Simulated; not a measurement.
Reactions of ClH₆NSi₂Sn, SMILES `[SiH3][N]([SiH3])[Sn][Cl]`.

Program: an electronic-structure code. Geometries: PBE0-D4/def2-TZVP. ΔE: electronic, gas phase. CCSD(T)/CBS is the MP2 limit (def2-TZVPP, def2-QZVPP) plus CCSD(T) − MP2 in def2-TZVPP, frozen cores. This one scheme is used for every species, atoms too. For atomizations the MP2-based limit and the directly extrapolated one differ by several kJ/mol either way, and by 10 to 25 for some Ge, Se and Sn compounds, so smaller differences from it don't rank the levels. Open shells (•) are unrestricted, without spin–orbit coupling. Spin–orbit coupling would lower the free atoms: a little for Cl, Si; strongly for Sn. def2 core potentials past Kr. Bonds to Br, Ge, In, Sn are less sure, by a few kJ/mol each and by 10 to 20 or more in all where they break to atoms, as the def2 sets lack core-valence functions. Scalar relativity is left out up to krypton. Each species was taken in one conformer, which may not be the lowest.

```
                                                                                               reaction  MP2/CBS(def2) (kJ/mol)
                                 `[SiH3][N]([SiH3])[Sn][Cl]` + CH₃SH → `C[S][Sn][Cl]` + `[SiH3]N[SiH3]`                     -31
                      `[SiH3][N]([SiH3])[Sn][Cl]` + `CBN(C)C` → `C[N](C)[Sn][Cl]` + `CBN([SiH3])[SiH3]`                      43
    `[SiH3][N]([SiH3])[Sn][Cl]` + `CC(C)[O][Ge][Cl]` → `CC(C)[O][Sn][Cl]` + `[SiH3][N]([SiH3])[Ge][Cl]`                       1
`[SiH3][N]([SiH3])[Sn][Cl]` + `[Cl][Al]([Cl])[Br]` → `[Cl][Sn][Br]` + `[SiH3][N]([SiH3])[Al]([Cl])[Cl]`                     -20
                                   `[SiH3][N]([SiH3])[Sn][Cl]` + H₂S → `[SH][Sn][Cl]` + `[SiH3]N[SiH3]`                     -28
            `[SiH3][N]([SiH3])[Sn][Cl]` + `C[CH2][InH2]` → `C[CH2][Sn][Cl]` + `[SiH3][N]([SiH3])[InH2]`                      27
                                  `[SiH3][N]([SiH3])[Sn][Cl]` + H₂O → `[OH][Sn][N]([SiH3])[SiH3]` + HCl                      79
                                    `[SiH3][N]([SiH3])[Sn][Cl]` + H–F → `[F][Sn][Cl]` + `[SiH3]N[SiH3]`                     -24
                                 `[SiH3][N]([SiH3])[Sn][Cl]` + NH₃ → `[NH2][Sn][N]([SiH3])[SiH3]` + HCl                     106
                                            `[SiH3][N]([SiH3])[Sn][Cl]` → Cl• + 6 H• + N• + 2 Si• + Sn•                    3414
```

**Question.** Give the CCSD(T)/CBS values in the same order. (An estimate is asked.)

**Answer.** The calculation gave: -32, 42, 0, -24, -31, 23, 75, -32, 102, 3394 kJ/mol.

Largest T1 diagnostic: 0.017, for `C[N](C)[Sn][Cl]`.

Wall-clock times of runs on species here (2 to 15 atoms): PBE0-D4/def2-TZVPP single point (25 runs), 0.15 to 9.5 s each on 2 to 4 threads, plus one NVIDIA H100 GPU for 3 of the runs; CCSD(T)/def2-TZVPP single point (25 runs), 0.25 s to 16 min each on 2 to 4 threads, plus one NVIDIA H100 GPU for 6 of the runs; MP2/def2-QZVPP single point (17 runs), 4.8 to 64 s each on 2 to 4 threads, plus one NVIDIA H100 GPU for 4 of the runs; PBE0-D4/def2-TZVP vibrational analysis (22 runs), 0.8 s to 5.9 min each on 2 to 4 threads, plus one NVIDIA H100 GPU for 2 of the runs. They ran on various AMD EPYC, Arm Neoverse and Intel Xeon processors (where recorded). Some hosts and some GPUs were shared with other jobs. The program was a development build.
